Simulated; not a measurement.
Reactions of C4H6O2, SMILES `O=CCC1CO1`.

Isolated molecules relaxed with PBE0-D4/def2-TZVP; ΔE leaves out vibrations. CBS: MP2 limit from def2 TZ/QZ plus the TZ coupled-cluster correction, frozen cores. This one scheme is used for every species. DFT in def2-TZVPP. Scalar relativity is left out up to krypton. Each species was taken in one conformer, which may not be the lowest.

```
                                                       reaction  CCSD/CBS(def2) (kcal/mol)  ωB97X-V (kcal/mol)  r2SCAN-D4 (kcal/mol)  HF/CBS(def2) (kcal/mol)
                      `O=CCC1CO1` + H₂ → acetaldehyde + `C1CO1`                      -11.9               -10.9                 -10.8                    -16.3
                      `O=CCC1CO1` + `NCF` → `O=CNCF` + `CC1CO1`                      -10.7               -12.2                 -13.9                    -12.1
                         `O=CCC1CO1` + HCl → `ClCC1CO1` + `C=O`                       13.0                13.2                  13.9                     12.3
                `O=CCC1CO1` + `BCl` → `ClBC1CO1` + acetaldehyde                       -9.5                -9.4                 -11.5                     -7.9
`O=CCC1CO1` + `[OH][Zn][SiH3]` → `O=C[SiH2][Zn][OH]` + `CC1CO1`                        1.2                 1.8                   1.5                      2.3
         `O=CCC1CO1` + fluoromethane → `FCC1CO1` + acetaldehyde                       -2.2                -2.4                  -2.7                     -2.8
```

(1) Give the CCSD(T)/CBS values in the same order. (Estimate.)

Largest T1 diagnostic: 0.017, for `O=C[SiH2][Zn][OH]`.

Results:

(1) The program gave: -10.8, -11.0, 12.8, -9.8, 0.9, -2.1 kcal/mol.

Wall times of runs on species here (2 to 12 atoms): PBE0-D4/def2-TZVPP single point (16 runs), 0.05 to 9.5 s each; wB97X-V/def2-TZVPP single point (16 runs), 0.15 to 15 s each; CCSD(T)/def2-TZVPP single point (14 runs), 0.1 s to 2.8 min each; PBE0-D4/def2-TZVP vibrational analysis (15 runs), 0.15 s to 4.1 min each. They ran on 2 to 4 threads of various AMD EPYC, Arm Neoverse and Intel Xeon processors (where recorded). Some hosts were shared, so the times are rough. The program was a development build.
